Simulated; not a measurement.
The gradient vanishes at this geometry of C2H8OSi (drawn as CC[SiH2]O) (point group C1).

```xyz
12

C     -1.3806     0.5324     0.3255
C     -0.5234    -0.1704    -0.7241
Si     1.1780    -0.6535    -0.1197
O      2.0767     0.6493     0.3587
H     -2.3732     0.7787    -0.0597
H     -0.9205     1.4691     0.6521
H     -1.5205    -0.0923     1.2124
H     -1.0178    -1.0863    -1.0713
H     -0.4067     0.4638    -1.6098
H      1.0298    -1.6086     1.0194
H      1.9534    -1.2934    -1.2117
H      1.9046     1.0110     1.2281
```
Charge 0, spin multiplicity 1.

### Question
Minimum or saddle, according to PBE0/def2-TZVP, restricted?

### Answer
Minimum. Vibrational wavenumbers (cm⁻¹): 86, 141, 169, 220, 312, 564 (the lowest ones). Another start of this set ends 1.87 kJ/mol lower at this level (same bonds; that end against this one: another conformation, C–Si–O–H torsions 175° against 80°; C1).
